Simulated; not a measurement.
Species: Es4+. Configuration: [Rn] 5f9. All-electron calculation, scalar-relativistic Kohn-Sham, SCAN, spin-polarised, spherical densities, finite nucleus; open shells are filled with parallel spins first (spin-orbit coupling, left out, can overturn this in heavy ions); meta-GGA in the generalised Kohn-Sham scheme; Fermi nuclear charge, rms radius 5.85 fm (estimated from 0.836 A^(1/3) + 0.57 fm). Program: a radial shooting solver on a logarithmic mesh with Libxc functionals.

Normalised radial functions P(r) = r R(r), r in bohr:

r	5d down	6p up	5f up
0.0008021	0.0000	0.0022	0.0000
0.001078	0.0001	0.0035	0.0000
0.001461	0.0001	0.0056	0.0000
0.001981	0.0002	0.0090	0.0000
0.002663	0.0005	0.0141	0.0000
0.003609	0.0012	0.0223	0.0000
0.004891	0.0026	0.0349	0.0000
0.006629	0.0056	0.0535	0.0001
0.008912	0.0119	0.0787	0.0001
0.01208	0.0251	0.1120	0.0004
0.01637	0.0514	0.1491	0.0013
0.02201	0.0991	0.1779	0.0036
0.02983	0.1829	0.1785	0.0098
0.04042	0.3081	0.1214	0.0253
0.05479	0.4556	-0.0087	0.0608
0.07366	0.5492	-0.1689	0.1306
0.09983	0.4610	-0.2508	0.2532
0.1353	0.0780	-0.1154	0.4164
0.1819	-0.4711	0.1861	0.5471
0.2465	-0.7749	0.3476	0.5155
0.3341	-0.3695	0.0633	0.2005
0.4528	0.5882	-0.4165	-0.3494
0.6088	1.2871	-0.4364	-0.8570
0.825	1.2232	0.1667	-1.0634
1.118	0.6853	0.8224	-0.9184
1.503	0.2406	0.9490	-0.6070
2.037	0.0495	0.6214	-0.3018
2.761	0.0050	0.2357	-0.1066
3.742	0.0002	0.0473	-0.0236
5.031	0.0000	0.0046	-0.0029
6.819	0.0000	0.0001	-0.0001

5d down: eigenvalue -179.21 eV, 2 radial nodes at r = 0.141, 0.379 bohr, <r> = 0.754 bohr, 90 % of the charge inside 1.09 bohr. 6p up: eigenvalue -67.468 eV, 4 radial nodes at r = 0.0539, 0.153, 0.347, 0.771 bohr, <r> = 1.53 bohr, 90 % of the charge inside 2.18 bohr. 5f up: eigenvalue -51.727 eV, 1 radial node at r = 0.377 bohr, <r> = 1.04 bohr, 90 % of the charge inside 1.63 bohr.

Empty levels of this run are not shown, since the potential may be unsettled where no density lies.

The run behind this took 0.37 s of wall time on one thread (processor not recorded).
